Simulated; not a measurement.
`[CH3][W](=[O])(=[O])[F]` + H₂O → `[CH3][W](=[O])(=[O])[OH]` + H–F at 298.15 K and 1 bar (formal hydrolysis of a W–F bond).

Gas-phase electronic energies from the program, PBE0-D4/def2-TZVP geometries. CCSD(T)/CBS is the MP2 limit (def2-TZVPP, def2-QZVPP) plus CCSD(T) − MP2 in def2-TZVPP, frozen cores. This one scheme is used for every species. Elements past krypton have def2 core potentials. For W outer-core shells are correlated without core-valence functions, which leaves a few kJ/mol of doubt a bond. One conformer a species, not always the lowest.

```csv
species,CCSD(T)/CBS energy (Eh),H − E (kJ/mol),S (J/(mol·K))
`[CH3][W](=[O])(=[O])[F]`,-357.10971,136.1,347.7
H₂O,-76.37941,66.4,188.7
`[CH3][W](=[O])(=[O])[OH]`,-333.08568,166.5,354.9
H–F,-100.39570,33.5,173.6
```

H − E and S are ideal-gas, rigid-rotor, harmonic terms from PBE0-D4/def2-TZVP, for one conformer and one mirror image of each species. 1 Eh = 2625.50 kJ/mol, R = 8.31446 J/(mol·K).

**Question.** By hand: ΔE, ΔH, ΔS and ΔG.

**Answer.** ΔE = (-333.08568) + (-100.39570) − (-357.10971) − (-76.37941) = 0.00774 Eh = 20.3 kJ/mol. Δ(H − E) = 166.5 + 33.5 − 136.1 − 66.4 = -2.5, so ΔH = 17.8 kJ/mol. ΔS = 354.9 + 173.6 − 347.7 − 188.7 = -7.9 J/(mol·K). ΔG = 17.8 − 298.15 × (-7.9)/1000 = 20.2 kJ/mol.

**Question.** By hand: the equilibrium constant, and the temperature at which ΔG would vanish if ΔH and ΔS stayed fixed.

**Answer.** log₁₀ K = −ΔG/(RT ln 10) = -3.5. ΔH and −TΔS have one sign here, so there is no such temperature.

The number of gas molecules stays the same, so ΔS is small and ΔH decides. A doubt of 5 kJ/mol in ΔE shifts log₁₀ K by 0.9 here. Other conformers and mirror images would add mixing entropy, several J/(mol·K) or more a flexible species. These are equilibria of isolated gas molecules and say nothing of rates. Largest T1 diagnostic: 0.023 (customary marks: 0.02 for closed shells, 0.045 for open ones).

ΔS is within the doubt of such terms, so its sign, and with it that verdict, could turn.

Wall times of runs on species here (2 to 9 atoms): PBE0-D4/def2-TZVPP single point (4 runs), 0.15 to 2.2 s each on 2 to 4 threads; CCSD(T)/def2-QZVPP single point (2 runs), 0.75 to 1.4 s each on 2 threads; PBE0-D4/def2-TZVP relaxation (4 runs), 0.76 to 58 s each on 2 to 4 threads; MP2/def2-QZVPP single point (2 runs), 11 to 13 s each on 4 threads; PBE0-D4/def2-TZVP vibrational analysis (4 runs), 0.8 to 96 s each on 2 to 4 threads; CCSD(T)/def2-TZVPP single point (4 runs), 0.25 s to 3.3 min each on 2 to 4 threads. They ran on Arm Neoverse V2 or Intel Xeon Platinum 8488C (where recorded). Some hosts were shared, and the program was a development build.
